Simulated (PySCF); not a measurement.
## Correlation energy of Ge⁺ (germanium, charge +1)

[Ar] 3d10 4s2 4p1, 2P determinant. All numbers are calculated (PySCF 2.14, scalar relativity by spin-free X2C-1e, in aug-cc-pVDZ-DK (6s5p3d, 36 functions)). Frozen: [Ar] 3d10; 3 electrons correlated.

```tsv
level	correlation energy (mhartree)
CCSD	-46.22
(T)	-0.46
CCSD(T)	-46.68
CCSDT	-46.87
FCI	-46.87
```

Diagnostics: T1 = 0.0096, D1 = 0.0232, largest double amplitude 0.094, weight of the Hartree-Fock determinant in FCI 0.9521 (5082 determinants).

Task: Is a single reference adequate?

Result: Mostly. T1 lies below 0.03, but a double amplitude of this size points to a near-degeneracy that CCSD handles and MP2 describes poorly.
